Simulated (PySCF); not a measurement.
Ga(F)(OH)2(SH2) (FGaH4O2S), SMILES S.[OH][Ga]([OH])[F] (of its parts, which are bonded in the computed structure), neutral, multiplicity 1.

Geometry optimised at B3LYP-D3(BJ)/def2-SVP. The structure was generated by enumeration; whether it is a known compound was not checked. Other conformers were not sampled.

These are IEF-PCM-ωB97X/def2-SVP run with PySCF values and carry that method's errors.

The values are the electrostatic part of the solvation free energy, E(continuum) − E(gas) at the gas-phase geometry, in a cavity of scaled van der Waals radii (PySCF's table); cavitation and dispersion terms are not included. A continuum can't describe solvent molecules that bind to the metal. In vacuum the orbital gap is 12.85 eV. The dipole moment in vacuum is 2.24 D.

| solvent | ε | ΔG(elec) (kcal/mol) | dipole (D) | gap (eV) |
|---|---|---|---|---|
| water | 78.36 | -12.8 | 2.56 | 12.76 |
| 2-propanol | 19.26 | -12.0 | 2.55 | 12.77 |
| chloroform | 4.71 | -9.3 | 2.49 | 12.79 |
